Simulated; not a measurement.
The multiplicity was assumed; other spin states weren't computed. The geometry has D3d symmetry (within 0.05 Å) and had no frequency check at the DFT level, so a distortion to lower symmetry isn't ruled out.

Species: Al6N6 cluster started as a hexagonal prism (charge 0, multiplicity 1).

Method: PBE0-D3(BJ)/def2-SVP. No frequencies were computed at this level.

Input:
```yaml
crystal:
  periodic: [false, false, false]
  atoms:
    - { symbol: Al, position_ang: [1.647315, -0.002331, 0.950299] }
    - { symbol: N, position_ang: [0.967343, 1.669664, 1.089703] }
    - { symbol: Al, position_ang: [-0.821667, 1.426304, 0.952979] }
    - { symbol: N, position_ang: [-1.929242, 0.000325, 1.089162] }
    - { symbol: Al, position_ang: [-0.824063, -1.42707, 0.949862] }
    - { symbol: N, position_ang: [0.964627, -1.67374, 1.08532] }
    - { symbol: N, position_ang: [1.929523, -0.000298, -1.089977] }
    - { symbol: Al, position_ang: [0.824134, 1.426562, -0.950183] }
    - { symbol: N, position_ang: [-0.964491, 1.673645, -1.084997] }
    - { symbol: Al, position_ang: [-1.648074, 0.002359, -0.949829] }
    - { symbol: N, position_ang: [-0.967163, -1.669541, -1.089222] }
    - { symbol: Al, position_ang: [0.821859, -1.42588, -0.953218] }
basis:
  gaussian: { orbitals: def2-svp }
hamiltonian:
  xc: pbe0
  dispersion: d3bj
relax:
  max_steps: 150
```

Output:

```
Functional definition: PBE0
1944 factors; integrals over basis functions are off by at most 3.9e-4 eV
mean field evaluation 1: about -48441.5238 eV, gradient 1.3e2 eV
mean field evaluation 2: about -48324.7375 eV, gradient 2.2e2 eV
mean field evaluation 4: about -48477.2681 eV, gradient 3.4e1 eV
mean field evaluation 8: about -48479.9429 eV, gradient 6.6e-1 eV
mean field evaluation 16: about -48479.9439 eV, gradient 1.1e-4 eV
mean field -48479.94391172 eV, -1781.6050778694 hartree, gradient 2.2e-5 eV, S^2 0.000000; 0 other end points of the search recorded, 0 dependent functions left out
reference -48479.94395067 eV, -1781.6050793007 hartree; 60, 60 occupied and 132, 132 virtual orbitals, 1944 factors
relax step   1: F+E_penalty+E_count = -48480.65747900 eV  Δ(F+E_penalty+E_count) = +0.000e0 eV  max|allowed force component| = 9.346e-1 eV/Å  Δτ_max = 0.0000 Å  (30 SCF iters, accepted)
these checks for a lower state are left out or cut short: starts, cluster_reference, orbital_swaps, neighbouring_geometries, increment
1944 factors; integrals over basis functions are off by at most 4.1e-4 eV
mean field -48480.21280188 eV, -1781.6149594007 hartree, gradient 2.0e-5 eV, S^2 0.000000; 0 other end points of the search recorded, 0 dependent functions left out
reference -48480.21284028 eV, -1781.6149608119 hartree; 60, 60 occupied and 132, 132 virtual orbitals, 1944 factors
relax step   2: F+E_penalty+E_count = -48480.92781048 eV  Δ(F+E_penalty+E_count) = -2.703e-1 eV  max|allowed force component| = 7.782e-1 eV/Å  Δτ_max = 0.0378 Å  (32 SCF iters, accepted)
these checks for a lower state are left out or cut short: starts, cluster_reference, orbital_swaps, neighbouring_geometries, increment
1944 factors; integrals over basis functions are off by at most 4.4e-4 eV
mean field evaluation 32: about -48480.3995 eV, gradient 2.0e-5 eV
mean field -48480.39948635 eV, -1781.6218199283 hartree, gradient 2.0e-5 eV, S^2 0.000000; 0 other end points of the search recorded, 0 dependent functions left out
reference -48480.39952443 eV, -1781.6218213278 hartree; 60, 60 occupied and 132, 132 virtual orbitals, 1944 factors
relax step   3: F+E_penalty+E_count = -48481.11571695 eV  Δ(F+E_penalty+E_count) = -1.879e-1 eV  max|allowed force component| = 4.179e-2 eV/Å  Δτ_max = 0.0586 Å  (33 SCF iters, accepted)
these checks for a lower state are left out or cut short: starts, cluster_reference, orbital_swaps, neighbouring_geometries, increment
1944 factors; integrals over basis functions are off by at most 4.4e-4 eV
mean field -48480.39964219 eV, -1781.6218256553 hartree, gradient 8.8e-6 eV, S^2 0.000000; 0 other end points of the search recorded, 0 dependent functions left out
reference -48480.39968032 eV, -1781.6218270567 hartree; 60, 60 occupied and 132, 132 virtual orbitals, 1944 factors
relax step   4: F+E_penalty+E_count = -48481.11598379 eV  Δ(F+E_penalty+E_count) = -2.668e-4 eV  max|allowed force component| = 1.729e-2 eV/Å  Δτ_max = 0.0031 Å  (28 SCF iters, accepted)
these checks for a lower state are left out or cut short: starts, cluster_reference, orbital_swaps, neighbouring_geometries, increment
1944 factors; integrals over basis functions are off by at most 4.4e-4 eV
mean field -48480.39964327 eV, -1781.6218256951 hartree, gradient 2.0e-5 eV, S^2 0.000000; 0 other end points of the search recorded, 0 dependent functions left out
reference -48480.39968139 eV, -1781.6218270960 hartree; 60, 60 occupied and 132, 132 virtual orbitals, 1944 factors
relax step   5: F+E_penalty+E_count = -48481.11607575 eV  Δ(F+E_penalty+E_count) = -9.195e-5 eV  max|allowed force component| = 3.596e-3 eV/Å  Δτ_max = 0.0016 Å  (26 SCF iters, accepted)
1944 factors; integrals over basis functions are off by at most 4.4e-4 eV
mean field -48480.39964327 eV, -1781.6218256951 hartree, gradient 2.0e-5 eV, S^2 0.000000; 1 other end points of the search recorded, 0 dependent functions left out
reference -48480.39968139 eV, -1781.6218270960 hartree; 60, 60 occupied and 132, 132 virtual orbitals, 1944 factors
Total energy: -48481.11611387 eV, -1781.6481555038 hartree
Atom 0 at     1.699215    -0.002416     0.890497 Å, force     0.002853     0.000017     0.000682 eV/Å
Atom 1 at     0.958456     1.654519     1.024170 Å, force     0.001803     0.003080     0.000287 eV/Å
Atom 2 at    -0.847419     1.470562     0.893992 Å, force    -0.001403     0.002483     0.000692 eV/Å
Atom 3 at    -1.912097     0.000355     1.024245 Å, force    -0.003596    -0.000012     0.000286 eV/Å
Atom 4 at    -0.849803    -1.471268     0.890558 Å, force    -0.001425    -0.002479     0.000700 eV/Å
Atom 5 at     0.955770    -1.658453     1.020303 Å, force     0.001792    -0.003137     0.000298 eV/Å
Atom 6 at     1.912115    -0.000356    -1.024260 Å, force     0.003596     0.000024    -0.000295 eV/Å
Atom 7 at     0.849820     1.471267    -0.890576 Å, force     0.001432     0.002473    -0.000686 eV/Å
Atom 8 at    -0.955753     1.658452    -1.020320 Å, force    -0.001806     0.003128    -0.000292 eV/Å
Atom 9 at    -1.699198     0.002416    -0.890512 Å, force    -0.002855    -0.000014    -0.000712 eV/Å
Atom 10 at    -0.958440    -1.654519    -1.024188 Å, force    -0.001797    -0.003083    -0.000278 eV/Å
Atom 11 at     0.847436    -1.470562    -0.894010 Å, force     0.001407    -0.002480    -0.000683 eV/Å
Dipole moment:    -0.000000    -0.000000     0.000000 e Å
```

Cost: around 2.4 core-minutes (rough).
